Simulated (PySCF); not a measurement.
**Two-component Hartree-Fock for Th⁵⁴⁺ (thorium, charge +54)**

Start: [Kr]. Calculated with PySCF 2.14 in an uncontracted even-tempered set (16 s from 8.6 bohr⁻², ratio 2.8; 14 p from 11 bohr⁻², ratio 2.8; 8 d from 20 bohr⁻², ratio 2.8; 4 f from 51 bohr⁻², ratio 3): generalised Hartree-Fock with the X2C-1e Hamiltonian and a Gaussian nucleus; one run each with spin-orbit coupling (SO) switched off, then screened by Boettger's factors.

```csv
spinor shell,electrons,"ε, spin-free (eV)","ε, screened SO (eV)",weight of nominal j (screened SO),"rms radius, screened SO (bohr)"
1s1/2,2,-113313.1,-113244.0,1.000,0.0158
2s1/2,2,-23602.6,-23580.2,1.000,0.0639
2p1/2,2,-20286.5,-22812.7,1.000,0.0536
2p3/2,4,-20286.5,-19370.7,1.000,0.0629
3s1/2,2,-8093.8,-8085.9,1.000,0.161
3p1/2,2,-7145.5,-7748.3,1.000,0.153
3p3/2,4,-7145.5,-6919.4,1.000,0.170
3d3/2,4,-6300.1,-6399.1,1.000,0.147
3d5/2,6,-6300.1,-6228.3,1.000,0.152
4s1/2,2,-3788.0,-3785.3,1.000,0.338
4p1/2,2,-3440.9,-3637.6,1.000,0.329
4p3/2,4,-3440.9,-3366.5,1.000,0.354
```

```
   quantity     spin-free   screened SO
E (hartree)  -24189.58406  -24262.25134
        M_J             0             0
       ⟨J²⟩         0.000         0.000
       ⟨L²⟩         0.000         0.194
       ⟨S²⟩         0.000         0.194
```

Breit and QED terms are absent; they matter most for the inner s and p1/2 levels.

Densities and radii are taken from the X2C orbitals without a picture-change correction, which distorts them close to the nucleus.

Without spin-orbit coupling the j labels of p, d and f shells carry no meaning; the spin-free column gives the mean over the occupied spinors of each nl shell.
